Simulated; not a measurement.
Reaction (redistribution): `FB(F)[SeH]` + `N[SiH2]C(=O)O` → `N[SiH2]C(=O)[SeH]` + `OB(F)F`

Gas-phase electronic energies from the program, PBE0-D4/def2-TZVP geometries. CBS: MP2 limit from def2 TZ/QZ plus the TZ coupled-cluster correction, frozen cores. This one scheme is used for every species. DFT in def2-TZVPP. For Se outer-core shells are correlated without core-valence functions, which leaves a few kJ/mol of doubt a bond. Scalar relativity is left out up to krypton. Each species was taken in one conformer, which may not be the lowest.

`FB(F)[SeH]`:

Z-matrix (Å, degrees):
```
B
F 1 1.317
Se 1 1.941 2 119.0
F 1 1.317 2 118.4 3 -180.0
H 3 1.467 1 93.2 2 180.0
```

`N[SiH2]C(=O)O`:

Z-matrix (Å, degrees):
```
Si
C 1 1.927
N 1 1.708 2 118.0
H 1 1.481 2 104.1 3 -121.3
H 1 1.481 2 104.0 3 121.2
O 2 1.347 1 116.1 3 -0.2
O 2 1.204 1 121.7 3 179.8
H 3 1.007 1 120.3 2 72.5
H 3 1.007 1 120.3 2 -72.6
H 6 0.972 2 106.8 1 -180.0
```

`N[SiH2]C(=O)[SeH]`:

Z-matrix (Å, degrees):
```
Si
C 1 1.931
N 1 1.703 2 114.7
H 1 1.483 2 105.3 3 121.0
H 1 1.483 2 105.3 3 -121.1
Se 2 1.975 1 115.2 3 -180.0
O 2 1.194 1 125.1 3 0.0
H 3 1.007 1 120.1 2 72.2
H 3 1.007 1 120.1 2 -72.0
H 6 1.471 2 93.7 1 0.0
```

`OB(F)F`:

Cartesian coordinates in Å:
```
O 0.876 0.342 -0.385
B -0.159 -0.286 0.200
F 0.044 -1.428 0.824
F -1.392 0.206 0.174
H 0.631 1.166 -0.814
```

```tsv
species	PBE0-D4 energy (Eh)
`FB(F)[SeH]`	-2626.42927
`N[SiH2]C(=O)O`	-535.57647
`N[SiH2]C(=O)[SeH]`	-2861.64887
`OB(F)F`	-300.37480
```

(1) Work out ΔE.

Largest T1 diagnostic among the species: 0.015.

Answers

(1) ΔE = (-2861.64887) + (-300.37480) − (-2626.42927) − (-535.57647) = -0.01793 Eh = -0.49 eV. CCSD(T)/CBS gives -0.55 eV.

The D4 term adds −0.05 eV with B3LYP and −0.02 eV with PBE0; it sums over pairs of atoms, weighted by their polarisabilities, and B3LYP, whose exchange is more repulsive, gets the larger term. In def2-TZVPP, CCSD(T) changes the Hartree–Fock value by −0.08 eV (the triples alone add −0.02 eV) and MP2 changes it by −0.10 eV.

B3LYP here is the variant with VWN-RPA as its local correlation; programs differ in this.

Wall-clock times of runs on species here (5 to 10 atoms): PBE0-D4/def2-TZVPP single point (4 runs), 0.75 to 2.7 s each; PBE0-D4/def2-TZVP relaxation (4 runs), 7 to 65 s each; PBE0-D4/def2-TZVP vibrational analysis (2 runs), 20 to 52 s each; CCSD(T)/def2-TZVPP single point (4 runs), 7 s to 2.4 min each. They ran on 2 to 4 threads of various Arm Neoverse and Intel Xeon processors (where recorded). Some hosts were shared, so the times are rough. The program was a development build.
